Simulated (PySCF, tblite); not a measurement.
Isomers of C4H8N2SSi, one GFN2-xTB conformer each. Single-point energies are computed at PBE0/pcSseg-1 (PySCF, gas phase, no added dispersion term), electronic only.

Question: Rank them by PBE0/pcSseg-1 energy, lowest first (kJ/mol).
A. `[CH2:1]=[CH:2][CH2:3][Si@:4]([NH2:5])([SH:6])[C:7]#[N:8]` with C1–C2–C3–Si4 101°, C2–C3–Si4–N5 65°, C3–Si4–N5–H -159° and 55°, C3–Si4–S6–H 24°
B. `[H]/[N:4]=[C:3](/[C:2]#[N:1])[CH2:5][CH2:6][S:7][SiH3:8]` with C2–C3–C5–C6 -56°, C3–C5–C6–S7 -177°, C5–C6–S7–Si8 -178°
C. `[CH3:1][c:2]1[cH:3][n:4]([SiH2:5][SH:6])[cH:7][n:8]1` with C3–N4–Si5–S6 -47°, N4–Si5–S6–H -32°

Answer: C (0.0), A (22.2), B (217.8).

As drawn, the lowest has an aromatic ring and an S–H bond, which the highest lacks; the highest has a C≡N group, a C=N bond and an N–H bond, which the lowest lacks. GFN2-xTB itself gives, in the same order: 0.0, 313.6, 303.0. Both levels put the same isomer lowest; measured from each level's own lowest isomer, the values differ by up to 291.4 kJ/mol (C=CC[Si@](N)(S)C#N: 313.6 against 22.2).

Q: Which frontier levels, dipoles and rotational constants go with these structures?

A: 
```
                SMILES  HOMO (eV, PBE0/pcSseg-1)  LUMO (eV)  dipole (D)       A, B, C (MHz)
     Cc1cn([SiH2]S)cn1                     -6.69      -0.14        1.50  3290, 782.2, 669.7
    C=CC[Si@](N)(S)C#N                     -7.63      -0.56        4.50  1798, 976.1, 863.9
[H]/N=C(/C#N)CCS[SiH3]                     -7.21      -2.00        3.52  2869, 594.8, 525.3
```

Q: What happens when harmonic zero-point energies from GFN2-xTB frequencies are added?

A: 
```
                SMILES  ZPE (kJ/mol)  electronic (kJ/mol)  with ZPE (kJ/mol)
     Cc1cn([SiH2]S)cn1         294.3                  0.0                0.0
    C=CC[Si@](N)(S)C#N         295.3                 22.2               23.2
[H]/N=C(/C#N)CCS[SiH3]         289.4                217.8              212.9
```

The zero-point energies span 5.9 kJ/mol. The order is unchanged.

Wall time of the runs with 16 atoms in the input: PBE0/pcSseg-1 NMR shielding in PySCF (3 runs), 33 to 52 s each. They ran on one thread of various Arm Neoverse processors. Each time covers all that its run computed. The hosts were shared, so the times are rough.
